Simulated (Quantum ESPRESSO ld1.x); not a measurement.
ld1.x (Quantum ESPRESSO 7.5) input

```
 &input
    atom='Np',
    iswitch=1,
    rel=2,
    dft='PZ',
    config='[Ne] 3s2 3p1',
    rel_dist='average',
    verbosity='high',
    lsmall=.true.,
    prefix='ld1',
    max_out_wfc=37,
    file_charge='ld1.rho',
 /
```

Command: `OMP_NUM_THREADS=1 ld1.x < ld1.in > ld1.out`

Output (excerpt):

```
     Program LD1 v.7.5 starts

     --------------------------- All-electron run ----------------------------

     dirac relativistic calculation

     atomic number is 93.00
     dft =PZ   lsd =0 sic =0 latt =0  beta=0.20 tr2=1.0E-14
     Exchange-correlation= PZ
                           (   1   1   0   0   0   0   0)
     mesh =2143 r(mesh) =  99.82319 a.u. xmin = -8.00 dx = 0.00800
     1 Ry =  13.60569312 eV, c = 137.03599908

     n l j   nl                  e(Ry)          e(Ha)          e(eV)
     Spin orbit split results
     1 0 0.5 1S 1( 2.00)   -9319.314247600   -4659.657123800-126795.7297696
     2 0 0.5 2S 1( 2.00)   -2192.674778337   -1096.337389168 -29832.8601526
     2 1 0.5 2P 1( 2.00)   -2142.912800329   -1071.456400164 -29155.8139506
     2 1 1.5 2P 1( 4.00)   -1838.174925594    -919.087462797 -25009.6439440
     3 0 0.5 3S 1( 2.00)    -890.829785082    -445.414892541 -12120.3566806
     3 1 0.5 3P 1( 0.33)    -873.174145040    -436.587072520 -11880.1394603
     3 1 1.5 3P 1( 0.67)    -789.262513748    -394.631256874 -10738.4635555
     Averaged results
     1 0     1S 1( 2.00)   -9319.314247600   -4659.657123800-126795.7297696
     2 0     2S 1( 2.00)   -2192.674778337   -1096.337389168 -29832.8601526
     2 1     2P 1( 6.00)   -1939.754217172    -969.877108586 -26391.7006129
     3 0     3S 1( 2.00)    -890.829785082    -445.414892541 -12120.3566806
     3 1     3P 1( 1.00)    -817.233057512    -408.616528756 -11119.0221905

     final scf error:  9.5E-17 reached in  12 iterations

     Etot =  -39942.875079 Ry,  -19971.437539 Ha, -543450.500775 eV

     Ekin =   52336.612745 Ry,   26168.306373 Ha,  712075.892112 eV
     Encl =  -94700.059055 Ry,  -47350.029527 Ha,-1288459.942227 eV
     Eh   =    2810.415535 Ry,    1405.207767 Ha,   38237.651311 eV
     Exc  =    -389.844304 Ry,    -194.922152 Ha,   -5304.101970 eV

     normalization and overlap integrals

     s(1S/1S) =  1.000000  <r> =   0.0134  <r2> =    0.0003  r(max) =   0.0079
     LC norm =  0.86904108 + SC norm =  0.13095892 =  1.00000000
     s(2S/2S) =  1.000000  <r> =   0.0549  <r2> =    0.0036  r(max) =   0.0472
     LC norm =  0.96845238 + SC norm =  0.03154762 =  1.00000000
     s(2P/2P) =  1.000000  <r> =   0.0444  <r2> =    0.0025  r(max) =   0.0343
     LC norm =  0.96847774 + SC norm =  0.03152226 =  1.00000000
     s(2P/2P) =  1.000000  <r> =   0.0544  <r2> =    0.0036  r(max) =   0.0426
     LC norm =  0.97324487 + SC norm =  0.02675513 =  1.00000000
     s(3S/3S) =  1.000000  <r> =   0.1346  <r2> =    0.0208  r(max) =   0.1284
     LC norm =  0.98746832 + SC norm =  0.01253168 =  1.00000000
     s(3P/3P) =  1.000000  <r> =   0.1251  <r2> =    0.0183  r(max) =   0.1185
     LC norm =  0.98757740 + SC norm =  0.01242260 =  1.00000000
     s(3P/3P) =  1.000000  <r> =   0.1400  <r2> =    0.0228  r(max) =   0.1336
     LC norm =  0.98885457 + SC norm =  0.01114543 =  1.00000000

     LC charge = 12.46828735 + SC charge =  0.53171265 = 13.00000000

     ------------------------ End of All-electron run ------------------------
```

Run on one thread of a shared host, so times are rough (Intel(R) Xeon(R) Processor @ 2.60GHz): 0.51 s of CPU time, 0.58 s wall, 12 iterations on 2143 mesh points.
